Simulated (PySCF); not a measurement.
A mixed set of molecules.

All values: B3LYP/def2-SVPD (PySCF) at GFN2-xTB geometries, gas phase, one conformer each. Core orbitals are frozen in the response; Δα² is half the sum of the squared differences of the principal polarisabilities.

Question: Rank by mean static polarisability, lowest first.
A. `C(C#C)C(OCC)=C`
B. `O1[SiH](C#C)OC=C1`
C. `O=CC1=C[SiH2]C1=O`
D. `C#C[Si](O)(O)C#C`
E. `C#CC#C[SiH](O)O`

Answer: B (10.43 Å³), D (10.93 Å³), C (11.69 Å³), E (12.65 Å³), A (13.02 Å³).

Question: Rank by polarisability anisotropy Δα, lowest first.
A. `[CH3:1][C:2]1([C:3](=[O:4])[Cl:5])[CH2:6][CH2:7]1` with C1–C2–C3–O4 0°
B. `[Cl:1][CH:2]1[CH2:3][CH2:4][CH2:5][CH2:6]1` with Cl1–C2–C3–C4 -94°, C2–C3–C4–C5 1°, C3–C4–C5–C6 -25°, C4–C5–C6–C2 39°
C. `C#C[SiH]1OC=CO1`
D. `[CH:1]#[C:2][C:3]#[C:4][SiH:5]([OH:6])[OH:7]` with C4–Si5–O6–H -92°, C4–Si5–O7–H -55°
E. `[O:1]=[CH:2][C:3]1=[CH:4][SiH2:5][C:6]1=[O:7]` with O1–C2–C3–C4 0°
F. `[CH3:1][CH:2]([CH3:3])[CH2:4][O:5][CH:6]=[O:7]` with C1–C2–C4–O5 -62°, C2–C4–O5–C6 -84°, C4–O5–C6–O7 -1° (isobutyl formate)

Answer: B (1.62 Å³), F (2.37 Å³), A (3.26 Å³), C (4.20 Å³), E (6.58 Å³), D (12.83 Å³).

Question: Rank by HOMO energy, highest first.
A. `C1C(CCC1)Cl`
B. `C#C[SiH]1OC=CO1`
C. `CC(C)COC=O`
D. `C#CC#C[SiH](O)O`
E. `O=CC1=C[SiH2]C1=O`
F. `C#CCC(=C)OCC`

Answer: B (-6.07 eV), F (-6.47 eV), E (-6.87 eV), D (-7.47 eV), A (-7.93 eV), C (-8.07 eV).

All values together:

```
           SMILES   formula  μ (D)  HOMO (eV)  LUMO (eV)  α (Å³)  Δα (Å³)  electrons  α per electron (Å³)
O=CC1=C[SiH2]C1=O  C4H4O2Si   3.26      -6.87      -3.18   11.69     6.58         58                0.202
  CC1(C(=O)Cl)CC1   C5H7ClO   3.48      -8.12      -1.27   11.08     3.26         62                0.179
  C#CC#C[SiH](O)O  C4H4O2Si   1.89      -7.47      -1.55   12.65    12.83         58                0.218
       CC(C)COC=O   C5H10O2   2.06      -8.07      -0.27   10.22     2.37         56                0.182
  C#C[SiH]1OC=CO1  C4H4O2Si   0.81      -6.07      -1.06   10.43     4.20         58                0.180
 C#C[Si](O)(O)C#C  C4H4O2Si   1.59      -7.98      -0.90   10.93     4.39         58                0.188
     C#CCC(=C)OCC    C7H10O   1.32      -6.47       0.19   13.02     3.51         60                0.217
        ClC1CCCC1    C5H9Cl   2.21      -7.93       0.30   10.49     1.62         56                0.187
```

Conformers: `[O:1]=[CH:2][C:3]1=[CH:4][SiH2:5][C:6]1=[O:7]` with O1–C2–C3–C4 0°; `[CH3:1][C:2]1([C:3](=[O:4])[Cl:5])[CH2:6][CH2:7]1` with C1–C2–C3–O4 0°; `[CH:1]#[C:2][C:3]#[C:4][SiH:5]([OH:6])[OH:7]` with C4–Si5–O6–H -92°, C4–Si5–O7–H -55°; `[CH3:1][CH:2]([CH3:3])[CH2:4][O:5][CH:6]=[O:7]` with C1–C2–C4–O5 -62°, C2–C4–O5–C6 -84°, C4–O5–C6–O7 -1°; `[CH:1]#[C:2][Si:3]([OH:4])([OH:5])[C:6]#[CH:7]` with C2–Si3–O4–H 59°, C2–Si3–O5–H 111°; `[CH:1]#[C:2][CH2:3][C:4](=[CH2:5])[O:6][CH2:7][CH3:8]` with C2–C3–C4–C5 -79°, C3–C4–O6–C7 -176°, C4–O6–C7–C8 178°; `[Cl:1][CH:2]1[CH2:3][CH2:4][CH2:5][CH2:6]1` with Cl1–C2–C3–C4 -94°, C2–C3–C4–C5 1°, C3–C4–C5–C6 -25°, C4–C5–C6–C2 39°.

Timing: 8 timed runs behind this (TDDFT B3LYP/def2-SVPD; inputs of 11 to 18 atoms) took 26 to 89 s of wall time each (median 43 s), on one thread of various AMD EPYC and Arm Neoverse processors (where recorded). Some hosts were shared with other jobs.
